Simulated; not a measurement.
Gas-phase electronic energies from the program, PBE0-D4/def2-TZVP geometries. CCSD(T)/CBS adds triple-zeta CCSD(T) − MP2 to the extrapolated MP2 energy (def2 sets, frozen cores). Functionals use def2-TZVPP. B3LYP here is the variant with VWN-RPA as its local correlation; programs differ in this. For Br outer-core shells are correlated without core-valence functions, which leaves a few kJ/mol of doubt a bond. Scalar relativity is left out up to krypton. Each species was taken in one conformer, which may not be the lowest.

`[NH2][AlH][CH2][SiH2]Cl` + HBr → `[NH2][AlH][Br]` + `C[SiH2]Cl`  (ligand exchange at the Al–C bond)

Question: Is it downhill or uphill in electronic energy at CCSD(T)/CBS, and by how much? (An estimate is asked.)

Answer: Computed: Downhill: ΔE = -151.9 kJ/mol.

Question: What do these levels give: PBE-D4, r2SCAN-D4, ωB97M-V, B3LYP, CCSD/def2-TZVPP, MP2/def2-QZVPP? (Estimate.)

Answer: Computed: PBE-D4 -143.4, r2SCAN-D4 -153.4, ωB97M-V -150.2, B3LYP -158.6, CCSD/def2-TZVPP -152.9, MP2/def2-QZVPP -154.3 kJ/mol.

Largest T1 diagnostic among the species: 0.010.

The D4 term adds +9.5 kJ/mol with B3LYP and +5.6 kJ/mol with PBE0; it sums over pairs of atoms, weighted by their polarisabilities, and B3LYP, whose exchange is more repulsive, gets the larger term. In def2-TZVPP, CCSD(T) changes the Hartree–Fock value by +28.6 kJ/mol (the triples alone add +3.7 kJ/mol) and MP2 changes it by +24.8 kJ/mol.

Wall times of runs on species here (2 to 12 atoms): PBE-D4/def2-TZVPP single point (4 runs), 0.55 to 2.6 s each on 2 to 4 threads; PBE0-D4/def2-TZVP vibrational analysis (3 runs), 3.5 to 80 s each on 2 threads. They ran on AMD EPYC 7R13 or Intel Xeon Platinum 8488C (where recorded). Some hosts were shared, so the times are rough. The program was a development build.
